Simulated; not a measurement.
Born–Oppenheimer molecular dynamics of BF₂H₄N (8 atoms, charge 0, multiplicity 1). It starts at the highest image of a converged band. Of that band: Neighbouring images differ by up to 1.3 eV, so the band resolves the path poorly. A vibrational analysis at the climbing image gives one clearly imaginary mode, 1506i cm⁻¹: a first-order saddle point.

All numbers below come from an electronic-structure code, RKS PBE0-D4/6-31G*.

```yaml
ensemble: NVE (velocity Verlet)
time_step: 0.5 fs
steps_asked: 200
starting_velocities_drawn_for: 300 K
seed: 4234
```

First frame:

```xyz
8
Properties=species:S:1:pos:R:3
B -0.018 0.141 0.261
N -0.034 0.217 1.810
H -0.843 -0.168 2.285
H 0.837 0.035 2.294
F 1.187 -0.151 -0.265
F -1.118 -0.424 -0.274
H -0.185 1.558 0.081
H -0.166 1.347 1.078
```

Question: How far do the bonds stretch over the last three quarters of this one trajectory? (Pairs bonded in most of those frames.)

Answer: 
```csv
bond,mean (Å),spread (Å),shortest,longest
B1–N2,1.429,0.063,1.32,1.53
B1–F5,1.335,0.031,1.29,1.39
B1–F6,1.337,0.027,1.30,1.38
N2–H3,1.017,0.013,0.99,1.04
N2–H4,1.018,0.011,1.00,1.04
H7–H8,0.746,0.016,0.72,0.77
```

Mean temperature of the second half: 2106 K. The conserved energy stayed within 0.14 meV per atom of its start (net change -0.021 meV per atom), so the integration is sound. The kinetic energy rose, since the run started high on the potential surface and went downhill. It ends in pieces (BF2H2N + H2), so much of that is their flight and rotation, not heat. A run of 0.1 ps of so small a system gives no equilibrium averages. The orbitals stay closed-shell, which can raise the energy where a bond breaks towards radicals; this wasn't checked here.

The run took 3.5 min on 1 thread of Intel(R) Xeon(R) 6975P-C (Granite Rapids) (shared host), peak memory 0.14 GiB.
